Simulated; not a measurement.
Ionisation ladder of radium, from Ra66+ to Ra87+. Each ion is in the ground configuration listed by NIST, and IE = E(next ion) - E(this ion), with E = 0 for the bare nucleus. Method: Dirac Kohn-Sham, PBE, spin-unpolarised, spherical densities, point nucleus; open shells are shared between the two j in proportion to 2j + 1; computed with a radial shooting solver on a logarithmic mesh with Libxc functionals.

\begin{tabular}{lrrrrrrrrr}
species & configuration & E (hartree) & IE, Delta-SCF (eV) & -e(HOMO) (eV) & HOMO & <r> HOMO (bohr) & IE, NIST (eV) & kind & error (eV) \\ \hline
Ra66+ & [Ar] 3d4 & -20431.8805 & 7633.3 & 7478.9 & 3d5/2 & 0.138 & 7720 & theory & -86.7 \\
Ra67+ & [Ar] 3d3 & -20151.3629 & 7805.2 & 7649.1 & 3d5/2 & 0.137 & 7890 & theory & -84.8 \\
Ra68+ & [Ar] 3d2 & -19864.5269 & 7978.4 & 7820.6 & 3d5/2 & 0.136 & 8080 & theory & -101.6 \\
Ra69+ & [Ar] 3d1 & -19571.3254 & 8152.9 & 7993.4 & 3d5/2 & 0.135 & 8250 & theory & -97.1 \\
Ra70+ & [Ar] & -19271.7131 & 9026.1 & 8672.6 & 3p3/2 & 0.153 & 8730 & theory & +296.1 \\
Ra71+ & [Ne] 3s2 3p5 & -18940.0084 & 9183.8 & 8827.3 & 3p3/2 & 0.152 & 8880 & theory & +303.8 \\
Ra72+ & [Ne] 3s2 3p4 & -18602.5106 & 9341.8 & 8982.6 & 3p3/2 & 0.151 & 9040 & theory & +301.8 \\
Ra73+ & [Ne] 3s2 3p3 & -18259.2047 & 9500.1 & 9138.1 & 3p3/2 & 0.151 & 9200 & theory & +300.1 \\
Ra74+ & [Ne] 3s2 3p2 & -17910.0815 & 9658.4 & 9293.8 & 3p3/2 & 0.150 & 10190 & theory & -531.6 \\
Ra75+ & [Ne] 3s2 3p1 & -17555.1408 & 9816.4 & 9449.2 & 3p3/2 & 0.150 & 10360 & theory & -543.6 \\
Ra76+ & [Ne] 3s2 & -17194.3946 & 10767.5 & 10690.0 & 3s1/2 & 0.145 & 10720 & theory & +47.5 \\
Ra77+ & [Ne] 3s1 & -16798.6947 & 10922.9 & 10845.0 & 3s1/2 & 0.145 & 10890 & theory & +32.9 \\
Ra78+ & [Ne] & -16397.2873 & 24028 & 22751 & 2p3/2 & 0.0577 & 22900 & theory & +1127.7 \\
Ra79+ & [He] 2s2 2p5 & -15514.2867 & 24460 & 23170 & 2p3/2 & 0.0574 & 23300 & theory & +1160.1 \\
Ra80+ & [He] 2s2 2p4 & -14615.3965 & 24894 & 23590 & 2p3/2 & 0.0571 & 23750 & theory & +1144.2 \\
Ra81+ & [He] 2s2 2p3 & -13700.5507 & 25330 & 24013 & 2p3/2 & 0.0568 & 24160 & theory & +1169.7 \\
Ra82+ & [He] 2s2 2p2 & -12769.7024 & 25766 & 24436 & 2p3/2 & 0.0565 & 27830 & theory & -2064.4 \\
Ra83+ & [He] 2s2 2p1 & -11822.8324 & 26201 & 24858 & 2p3/2 & 0.0562 & 28370 & theory & -2169.0 \\
Ra84+ & [He] 2s2 & -10859.9636 & 29184 & 28991 & 2s1/2 & 0.0581 & 29050 & theory & +134.1 \\
Ra85+ & [He] 2s1 & -9787.4672 & 29561 & 29375 & 2s1/2 & 0.0579 & 29479.8 & theory & +80.8 \\
Ra86+ & [He] & -8701.1344 & 117633 & 116827 & 1s1/2 & 0.0145 & 116853.5 & theory & +779.4 \\
Ra87+ & 1s1 & -4378.2046 & 119137 & 118426 & 1s1/2 & 0.0144 & 118930 & theory & +207.5 \\
\end{tabular}

Reference values: NIST Atomic Spectra Database (exp. = measured, semi-emp. = semi-empirical, theory = theoretical value adopted there). Errors are taken from the NIST values before rounding. The ionisation energy per charge of the ion left behind rises most, in proportion, at Ra86+ ([He]), from 343.73 to 1352.1 eV. Spin polarisation and multiplet splitting are left out, so open shells lie too high by an amount that depends on their filling. Sharing an open shell by 2j + 1 raises it above the true ground level by a part of the spin-orbit splitting, which enters the differences from NIST. Nuclear size, the Breit interaction and QED, all absent here, shift the 1s and 2s values of heavy ions.

Beside tabulated values, note that spin-unpolarised runs miss the spin-polarisation part of the exchange energy of open shells.

Time and hardware: 22 timed runs behind this needed 0.02 to 0.09 s of wall time each (median 0.06 s), on one thread (processor not recorded).
